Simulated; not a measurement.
Results of a calculation; reference values are marked as such.
Species: Tc+. Configuration: [Kr] 4d5 5s0.5 5d0.5 (fractional occupations, a model configuration).

Level of theory: scalar-relativistic Kohn-Sham, r2SCAN, spin-polarised, spherical densities, finite nucleus; open shells are filled with parallel spins first (spin-orbit coupling, left out, can overturn this in heavy ions); meta-GGA in the generalised Kohn-Sham scheme; Fermi nuclear charge, rms radius 4.4112 fm (a radial shooting solver on a logarithmic mesh with Libxc functionals).

Energy parts (eV):
part                       energy
total                 -116625.363
kinetic                120427.471
electron-nucleus      -280681.532
Hartree                 47130.669
exchange-correlation    -3501.971

Orbitals (lengths in bohr, moments of r in powers of bohr; <r^-3> diverges for s and p1/2):
orbital  occ.  eigenvalue (eV)   <1/r>    <r^-3>      <r^4>      <r>
1s up       1        -20922.08   44.70         -  6.534e-06  0.03429
1s down     1        -20922.11   44.70         -  6.534e-06  0.03429
2s up       1        -3005.566   10.10         -   0.001197   0.1495
2s down     1        -3004.625   10.10         -   0.001197   0.1495
2p up       3        -2688.179   9.793      2769  0.0008599   0.1304
2p down     3        -2687.498   9.794      2770  0.0008593   0.1304
3s up       1        -536.4076   3.492         -    0.05977   0.4143
3s down     1        -536.1213   3.490         -    0.05972   0.4144
3p up       3        -431.3161   3.317     469.9    0.06578   0.4157
3p down     3        -430.9317   3.315     469.0    0.06564   0.4157
3d up       5        -261.8516   3.081     62.58    0.07050   0.3991
3d down     5        -261.0947   3.080     62.50    0.07005   0.3990
4s up       1         -86.3257   1.275         -      2.505    1.067
4s down     1         -82.1299   1.291         -      2.417    1.057
4p up       3         -57.7487   1.136     67.48      4.008    1.180
4p down     3         -53.0851   1.154     70.24      3.822    1.166
4d up       5         -17.6506  0.8170     5.087      18.93    1.626
4d down     0         -12.0815  0.8286     5.365      21.42    1.628
4f up       0          -1.6799  0.1188  0.003010      16010    9.593
5s up     0.5         -13.3673  0.4464         -      140.1    2.903
5p up       0          -8.1726  0.3465     6.345      391.8    3.703
5d up     0.5          -3.3875  0.1852    0.2353       3842    6.686
6s up       0          -4.2591  0.1790         -       4310    7.081

The highest occupied level is 5d up at -3.388 eV. The configuration is held as typed, so some empty levels lie below it. The electron density at the nucleus is 1.022e+05 e/bohr^3 (large components only). Spin moment in Bohr magnetons: 6. The density falls to 0.001 e/bohr^3 at r = 4.03 bohr. Summed over all electrons, <r^2> = 61.47 bohr^2, which gives a Langevin (diamagnetic) susceptibility term of -48.7 x 10^-6 cm^3/mol. The spin density at the nucleus is 4.802 e/bohr^3 (1s 0.120, 2s -1.790, 3s 1.587, 4s -4.844, 5s 9.730).

The run behind this took 0.21 s of wall time on one thread (processor not recorded).
